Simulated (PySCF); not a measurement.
**Does the structure fit the spectrum?**

A compound C$_{4}$H$_{9}$PSi gives the data below (simulated from a calculation) and was assigned the structure `CCC#C[SiH2]P`.

13C{1H} NMR (computed): δ 150.1 (CH), 149.6 (C), 142.2 (CH2), 124.6 (CH2).

1H NMR (400 MHz, computed): δ 6.88 (m, 1H), 6.27 (m, 1H), 5.90 (m, 1H), 5.56 (m, 1H), 5.54 (m, 1H), 4.86 (m, 2H), 1.03 (m, 2H).

Fast rotation and ring inversion assumed for equivalent nuclei, a single conformation, non-relativistic Hamiltonian, in vacuum. GFN2-xTB structure; shielding tensors at PBE0/pcSseg-1 (GIAO); PySCF 2.14.

References, each an isolated molecule treated in the same way: TMS for 1H, 13C.

(1) Compare with the shifts computed for the proposed structure, pairing carbons in order of shift.

(2) Which isomer fits?

Results:

(1) Atom-mapped SMILES (the numbers label the heavy atoms): `[CH3:1][CH2:2][C:3]#[C:4][SiH2:5][PH2:6]` (H(Xn): hydrogen on atom n).

```json
{"atom": "C3", "computed for proposal": "122.2", "given list": "150.1", "difference": "-27.9"}
{"atom": "C4", "computed for proposal": "83.5", "given list": "149.6", "difference": "-66.1"}
{"atom": "C2", "computed for proposal": "16.8", "given list": "142.2", "difference": "-125.4"}
{"atom": "C1", "computed for proposal": "16.3", "given list": "124.6", "difference": "-108.3"}
```

The rms difference is 90.2 ppm and the largest -125.4 ppm at C2 (propargylic sp3 CH2). The carbon types in order of shift don't match either: C, C, CH2, CH3 for the proposal against CH, C, CH2, CH2 in the data. The proposal doesn't fit.

(2) SMILES C=CC(=C)[SiH2]P.

δC 150.1: alkene CH; as expected for a trigonal carbon in a double bond. δC 149.6: fully substituted alkene carbon; the olefinic region. δC 142.2, 124.6: terminal =CH2 carbon; an sp2 carbon of a C=C bond. δH 6.88: hydrogen on an alkene CH; olefinic region.

This is the structure that produced the data.

Splittings by 31P in the carbon and heteronuclear signals aren't shown, as no couplings were computed. Shifts are as computed. Against solution values, carbons near 30 ppm lie about +3 ppm off and those near 130 ppm about +5 ppm. Of 1309 compounds with measured shifts, 239 miss one by over three times the rms of a fit or turn the order of signals round; such compounds aren't used in these exercises. Multiplicities follow the n + 1 count of equivalent neighbours, as no J values were calculated; m marks all less simple cases, F and P coupling included.

Run times: of two timed runs behind this (PBE0/pcSseg-1 NMR shielding; inputs of 15 atoms), the shorter needed 41 s of wall time and the longer 45 s, on one thread of Arm Neoverse N1. The hosts were shared with other jobs.
